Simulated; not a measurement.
The numbers below are computed, except where a source is named.
Question: Bk2+, configuration [Rn] 5f8 6f1 (not the ground configuration). Code: a radial shooting solver on a logarithmic mesh with Libxc functionals. Model: Dirac Kohn-Sham, BLYP, spin-unpolarised, spherical densities, point nucleus; open shells are shared between the two j in proportion to 2j + 1.

Spin-orbit splittings of the eigenvalues, e(l+1/2) - e(l-1/2), with zeta = 2 splitting/(2l+1) and mean radii in bohr:

shell  occ.  splitting (eV)  zeta (eV)  <r> j=l-1/2  <r> j=l+1/2
2p        6            5004       3336      0.04175      0.05270
3p        6            1169      779.4       0.1270       0.1467
3d       10               ?          ?       0.1260       0.1317
4p        6           312.9      208.6       0.2909       0.3288
4d       10           56.34      22.54       0.3234       0.3344
4f       14           15.33      4.380       0.3190       0.3243
5p        6           78.89      52.59       0.6215       0.7016
5d       10           11.75      4.701       0.7727       0.8003
5f        8           1.574     0.4498        1.151        1.184
6p        6           12.99      8.661        1.459        1.699
6f        1         0.03644    0.01041        5.733        5.783

Estimate the 3d splitting.

Answer: 229.4 eV (zeta = 91.74 eV).

The calculation behind this took 0.19 s of wall time on one thread (processor not recorded).
